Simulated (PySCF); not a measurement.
Species: C₇H₁₁BSSe.
Structure used (PBE0-D3(BJ)/def2-SVP), in Å, numbered top down from 1:
```
atom  x, y, z in Å
C1    -4.303    0.312    0.156
Se2   -3.696   -0.777   -1.325
C3    -1.845   -0.683   -1.000
C4    -0.868   -1.300   -1.766
C5     0.429   -1.047   -1.278
C6     0.477   -0.246   -0.145
B7     1.693    0.238    0.669
C8     1.519    1.160    1.934
C9     3.139   -0.216    0.217
S10   -1.148    0.191    0.303
H11   -5.399    0.342    0.085
H12   -4.009   -0.141    1.113
H13   -3.902    1.331    0.075
H14   -1.091   -1.908   -2.644
H15    1.333   -1.445   -1.744
H16    2.016    0.694    2.804
H17    2.063    2.106    1.765
H18    0.485    1.406    2.217
H19    3.319    0.014   -0.846
H20    3.948    0.238    0.809
H21    3.232   -1.312    0.308
```

Level of theory: PBE0-D3(BJ)/def2-SVP geometry optimisation, gas phase in PySCF 2.14.0.

Masses are those of the commonest isotopes; rigid-rotor values at the optimised geometry. The values belong to one conformer with, in the numbering `[CH3:1][Se:2][c:3]1[cH:4][cH:5][c:6]([B:7]([CH3:8])[CH3:9])[s:10]1`, C1–Se2–C3–C4 180°.

(1) What are A, B and C (MHz)?

(2) What kind of rotor is it?

(3) Is it planar, by Δ = Ic − Ia − Ib?

(4) Give the other two planar moments, Paa and Pbb, and the rms extents of the mass along the axes.

(5) List the rotational levels J(Ka,Kc) to J = 4 (cm⁻¹).

(6) Which types of transition are allowed, and where do some lines up to J = 2 fall?

Results:

(1) Ia = 225.46, Ib = 1317.83, Ic = 1533.77 u·Å²; 505379 MHz·u·Å²/I gives A = 2242, B = 383.5, C = 329.5 MHz.

(2) A near-prolate asymmetric top. Ray's parameter κ = (2B − A − C)/(A − C) = -0.944; −1 is the prolate and +1 the oblate limit.

(3) Not planar: Δ = Ic − Ia − Ib = -9.52 u·Å². For a rigid frame Δ = −2 Σ m c², so Σ m c² = 4.76 u·Å² lies off the ab plane: 4.75 from hydrogen and 0.01 from heavier atoms. The atom farthest from that plane is 0.95 Å away.

(4) Paa = Σ m a² = (Ib + Ic − Ia)/2 = 1313.07 and Pbb = Σ m b² = (Ia + Ic − Ib)/2 = 220.70 u·Å². With the mass M = 217.98 u, the rms extents √(P/M) along a, b and c are 2.45, 1.01, 0.15 Å.

(5) Above 0(0,0):
J = 1: 1(0,1) 0.0238, 1(1,1) 0.0858, 1(1,0) 0.0876
J = 2: 2(0,2) 0.0713, 2(1,2) 0.1315, 2(1,1) 0.1369, 2(2,1) 0.3229, 2(2,0) 0.3229
J = 3: 3(0,3) 0.1425, 3(1,3) 0.2001, 3(1,2) 0.2110, 3(2,2) 0.3942, 3(2,1) 0.3944, 3(3,1) 0.7086, 3(3,0) 0.7086
J = 4: 4(0,4) 0.2373, 4(1,4) 0.2916, 4(1,3) 0.3096, 4(2,3) 0.4893, 4(2,2) 0.4899, 4(3,2) 0.8038, 4(3,1) 0.8038, 4(4,1) 1.2439, 4(4,0) 1.2439
Those of J = 1 are B + C, A + C and A + B.

(6) The dipole components are |μa| = 0.87 D, |μb| = 0.53 D, |μc| = 0.02 D. Intensities carry the squares of the components, which stand as 1.00 : 0.37 : 0.00 (a : b : c). Some lines, for components of 0.1 D or more:

| type | branch | J(Ka,Kc) | MHz | lower level (cm⁻¹) |
| --- | --- | --- | --- | --- |
| a | R | 1(0,1) ← 0(0,0) | 713 | 0.000 |
| a | R | 2(1,2) ← 1(1,1) | 1372 | 0.086 |
| a | R | 2(0,2) ← 1(0,1) | 1425 | 0.024 |
| a | R | 2(1,1) ← 1(1,0) | 1480 | 0.088 |
| b | Q | 1(1,0) ← 1(0,1) | 1912 | 0.024 |
| b | Q | 2(1,1) ← 2(0,2) | 1967 | 0.071 |
| b | R | 1(1,1) ← 0(0,0) | 2571 | 0.000 |
| b | R | 2(1,2) ← 1(0,1) | 3230 | 0.024 |
| b | Q | 2(2,0) ← 2(1,1) | 5575 | 0.137 |
| b | Q | 2(2,1) ← 2(1,2) | 5736 | 0.132 |
| b | R | 2(2,1) ← 1(1,0) | 7054 | 0.088 |
| b | R | 2(2,0) ← 1(1,1) | 7109 | 0.086 |

Stationary, but not proved a minimum. No vibrational averaging or centrifugal distortion is included, and the geometry carries the error of its method. A rigid rotor knows nothing of internal rotation, which can split or shift real lines. Quadrupole hyperfine structure (11B) is left out.

On one thread, Arm Neoverse V2 (aarch64), on a shared host, this took 2.6 min wall and 1.1 GiB of memory at its peak. That covers the optimisation of the geometry.
